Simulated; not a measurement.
`O[CH2][Al]([F])[Cl]` + `C[SeH]` → `C[Se][Al]([F])[Cl]` + CH₃OH  (ligand exchange at the Al–C bond)

Isolated molecules relaxed with PBE0-D4/def2-TZVP; ΔE leaves out vibrations. CCSD(T)/CBS is the MP2 limit (def2-TZVPP, def2-QZVPP) plus CCSD(T) − MP2 in def2-TZVPP, frozen cores. This one scheme is used for every species. Functionals use def2-TZVPP. B3LYP here is the variant with VWN-RPA as its local correlation; programs differ in this. HSE06 is defined as in plane-wave codes. For Se outer-core shells are correlated without core-valence functions, which leaves a few kJ/mol of doubt a bond. Scalar relativity is left out up to krypton. Each species was taken in one conformer, which may not be the lowest.

```tsv
level	ΔE (kJ/mol)	difference from CCSD(T)/CBS
LDA (SPW92)	-119.1	17.3
revPBE-D4	-125.5	10.9
BLYP-D4	-123.2	13.2
B97M-V	-128.1	8.3
PBE0-D4	-132.0	4.4
B3LYP-D4	-129.0	7.4
r2SCAN0-D4	-136.2	0.2
HSE06-D4	-132.1	4.3
BHLYP-D4	-137.6	-1.2
CAM-B3LYP-D4	-126.4	10.0
ωB97X-V	-128.2	8.2
ωB97M-V	-126.6	9.8
PBE-QIDH	-136.8	-0.4
PBE	-122.7	13.7
BLYP	-118.8	17.6
r2SCAN	-131.9	4.5
PBE0	-129.7	6.7
B3LYP	-124.9	11.5
r2SCANh	-133.4	3.0
r2SCAN0	-135.5	0.9
HSE06	-129.8	6.6
BHLYP	-132.3	4.1
CAM-B3LYP	-123.8	12.6
LC-ωPBE	-126.6	9.8
RPA@PBE/def2-TZVPP	-128.5	7.9
HF/def2-SVP	-140.9	-4.5
MP2/def2-SVP	-138.8	-2.4
CCSD/def2-SVP	-133.5	2.9
CCSD(T)/def2-SVP	-133.4	3.0
HF/def2-TZVPP	-141.5	-5.1
MP2/def2-TZVPP	-138.6	-2.2
SCS-MP2/def2-TZVPP	-136.1	0.3
CCSD/def2-TZVPP	-132.6	3.8
CCSD(T)/def2-TZVPP	-132.4	4.0
HF/def2-QZVPP	-141.3	-4.9
MP2/def2-QZVPP	-140.8	-4.4
SCS-MP2/def2-QZVPP	-138.0	-1.6
HF/CBS(def2)	-141.3	-4.9
MP2/CBS(def2)	-142.5	-6.1
CCSD/CBS(def2)	-136.6	-0.2
CCSD(T)/CBS	-136.4	0
```

Largest T1 diagnostic among the species: 0.011.

At CCSD(T), def2-SVP lies +3.0 kJ/mol from the extrapolated value and def2-TZVPP +4.0 kJ/mol. Leaving LDA and LC-ωPBE aside and taking each functional with its dispersion term where it has one, the values spread over 14.4 kJ/mol, from BHLYP-D4 to BLYP-D4. LDA lies +3.7 kJ/mol from PBE without D4. From r2SCAN to r2SCAN0 (25 % exact exchange), in def2-TZVPP and without D4, ΔE moves by −3.6 kJ/mol.

CCSD(T)/CBS has its own doubt, a few kJ/mol and more with outer-core shells, so smaller differences from it don't rank the levels.

Wall-clock times of runs on species here (6 to 8 atoms): revPBE-D4/def2-TZVPP single point (4 runs), 1.1 to 3.2 s each; BHLYP-D4/def2-TZVPP single point (4 runs), 1.3 to 4.8 s each; B3LYP-D4/def2-TZVPP single point (4 runs), 1.6 to 7.5 s each; wB97X-V/def2-TZVPP single point (4 runs), 4 to 13 s each; MP2/def2-QZVPP single point (3 runs), 9.5 to 27 s each; PBE0-D4/def2-TZVP vibrational analysis (4 runs), 29 s to 2.9 min each. They ran on 2 to 4 threads of Arm Neoverse V1 (where recorded). Some hosts were shared, and the program was a development build.
